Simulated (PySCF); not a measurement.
# How methods differ on the ionisation energy of Cm⁶⁹⁺

Cm⁶⁹⁺ [Ar] 3d9 [3d3/2^4 3d5/2^5, M_J = 5/2] → Cm⁷⁰⁺ [Ar] 3d8 [3d3/2^4 3d5/2^4, M_J = 4], as a difference of total energies. Calculation: PySCF 2.14, in an even-tempered Gaussian basis (15 s from 25 bohr⁻², ratio 2.8; 13 p from 32 bohr⁻², ratio 2.8; 8 d from 32 bohr⁻², ratio 2.8; 3 f from 110 bohr⁻², ratio 3); the two-component X2C-1e Hamiltonian. Correlated levels: [Ne] frozen; the 72 highest virtual spinors dropped. "Screened" scales the spin-orbit matrix elements by Boettger's factors to mimic the two-electron term; Breit and QED terms are absent.

```csv
method,ionisation energy (eV)
GHF (spin-free),8538.2
GMP2 (spin-free),8539.6
GHF (screened spin-orbit),8445.7
GMP2 (screened spin-orbit),8447.1
```

Breit and QED terms and the two-electron picture change are absent.

The spin-free rows relax to the high-spin LS determinant and lack the spin-orbit shift.

The labels give the starting determinants; with spin-orbit coupling the two ends relaxed to ⟨J²⟩ = 8.75, ⟨L²⟩ = 6.21, ⟨S²⟩ = 0.96 and ⟨J²⟩ = 20.00, ⟨L²⟩ = 13.55, ⟨S²⟩ = 1.87.

For comparison: 8440 ± 50 eV (theoretical estimate listed by NIST; NIST Atomic Spectra Database, ionization energies).
